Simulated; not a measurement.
Results of a calculation; reference values are marked as such.
Species: P II. Configuration: [Ne] 3s2 3p1.5 4f0.5 (fractional occupations, a model configuration). Code: a radial shooting solver on a logarithmic mesh with Libxc functionals. Model: Dirac Kohn-Sham, PBEsol, spin-unpolarised, spherical densities, point nucleus; open shells fill j = l - 1/2 first.

Normalised radial functions P(r) = r R(r) (large component), r in bohr:

```
   r/bohr * 1s1/2, o 4f7/2 (the largest magnitude, 2.78, reaches the edge; | marks zero, & curves that meet)
  0.01072 o                    *
  0.01665 o                            *
  0.02585 o                                      *
  0.03982 o                                                *
  0.06182 o                                                      *
  0.09599 o                                                   *
    0.149 o                                    *
   0.2296 o                 *
   0.3565 o    *
   0.5535 o*
   0.8594 &
    1.324 &
    2.055 *o
    3.192 *o
    4.955 *  o
    7.633 *     o
    11.85 *     o
     18.4 * o
    28.57 &
```

1s1/2: eigenvalue -2095.9 eV, 0 radial nodes, <r> = 0.104 bohr, 90 % of the charge inside 0.185 bohr. 4f7/2 (empty): eigenvalue -2.011 eV, 0 radial nodes, <r> = 10.6 bohr, 90 % of the charge inside 15.0 bohr.

Timing: the run behind this took 0.08 s on one thread (processor not recorded).
